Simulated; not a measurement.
Exchange energies: the exact (Fock) value of the Kohn-Sham orbitals and density-functional approximations, as 100 (|E| - |E exact|)/|E exact|, negative where the magnitude is too small. Species: As [Ar] 3d10 4s2 4p3; Zn [Ar] 3d10 4s2; Rf3+ [Rn] 5f14 7s1. Method: non-relativistic Kohn-Sham, exchange-only PBE, spin-polarised, spherical densities, point nucleus; computed with a radial shooting solver on a logarithmic mesh with Libxc functionals. Every spin shell is full or empty, so the densities are truly spherical. Functionals are evaluated on that one density, not self-consistently.

functional,As,Zn,Rf3+
exact (hartree),-81.3416,-69.3876,-527.239
LDA,-5.61,-5.61,-3.35
revPBE,-0.08,+0.19,-0.24
RPBE,-0.01,+0.28,-0.21
PW91,+0.15,+0.42,+0.06
WC,-0.88,-0.67,-0.53
TPSS,+0.06,+0.36,-0.47
revTPSS,-0.66,-0.39,-0.86
SCAN,+0.34,+0.52,0.00
MS2,-0.29,-0.02,-0.66
Tao-Mo,-0.51,-0.22,-0.81

Timing: 3 timed runs behind this took 0.27 to 0.51 s of wall time each, on one thread (processor not recorded).
